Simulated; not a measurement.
Total energies of MoO naphthalocyanine (C₄₈H₂₄MoN₈O) from the program at PBE0-D4/def2-TZVP, gas phase (1 Eh = 27.2114 eV = 2625.5 kJ/mol). The reference geometry is relaxed at r2SCAN-D4/def2-SVP.

```csv
state,geometry,energy (Eh)
charge 0 singlet,reference,-2423.53738
charge 1 doublet,reference,-2423.32621
charge -1 doublet,reference,-2423.62350
charge 0 triplet,relaxed at r2SCAN-D4/def2-SVP,-2423.52260
free C atom (triplet),–,-37.80537
free N atom (quartet),–,-54.54382
free H atom (doublet),–,-0.50104
free Mo atom (septet),–,-68.10433
free O atom (triplet),–,-75.01860
```

In the def2 sets Mo takes a core potential; there is no spin–orbit coupling. Single mean-field runs in def2-TZVP are fitted with def2-universal-jkfit.

(1) Work out the vertical ionisation energy to the doublet.

(2) Work out the vertical electron affinity, to the doublet.

(3) Give the fundamental gap IE − EA, the Mulliken electronegativity (IE + EA)/2 and the hardness (IE − EA)/2.

(4) Which of the charge 0 states is lowest, and how far above it are the others?

(5) What is the binding energy per atom against free atoms?

(1) E(charge 1 doublet) − E(charge 0 singlet) = -2423.32621 − (-2423.53738) = 0.21117 Eh = 5.75 eV. For comparison, −ε of the highest occupied level is 4.97 eV at this level, 0.78 eV less.

(2) E(charge 0 singlet) − E(charge -1 doublet) = -2423.53738 − (-2423.62350) = 0.08612 Eh = 2.34 eV. The basis lacks diffuse functions, which makes affinities too small.

(3) From the values in Eh: IE − EA = 0.21117 − 0.08612 = 0.12505 Eh = 3.40 eV; (IE + EA)/2 = 4.04 eV; (IE − EA)/2 = 1.70 eV. The HOMO–LUMO gap of the same run is 1.88 eV, 1.52 eV smaller than the fundamental gap.

(4) The singlet. triplet: -2423.52260 − (-2423.53738) = 0.01478 Eh = 38.8 kJ/mol.

(5) Atoms: 48 × (-37.80537) + 8 × (-54.54382) + 24 × (-0.50104) + 1 × (-68.10433) + 1 × (-75.01860) = -2406.15621 Eh. Binding: -2406.15621 − (-2423.53738) = 17.38117 Eh = 472.97 eV, or 5.77 eV for each of 82 atoms (no zero-point energy, no counterpoise term).

The restricted singlet is unstable towards broken spin symmetry in Hartree–Fock (as tested in another run); at PBE0-D4/def2-TZVP this wasn't settled.

Timing: 4 timed runs behind this (PBE0-D4/def2-TZVP single point; inputs of 82 atoms) needed 33 to 81 s of wall time each, on one NVIDIA H100 GPU, with 11 threads of AMD EPYC 7R13. Launch command: `dft run in.yaml --threads 11 --pin off --events-out ev --progress --plain --max-ram 174080MiB --backend cuda --devices 0, --max-vram 75GiB`. The hosts were shared, so the times are rough. The program was a development build.
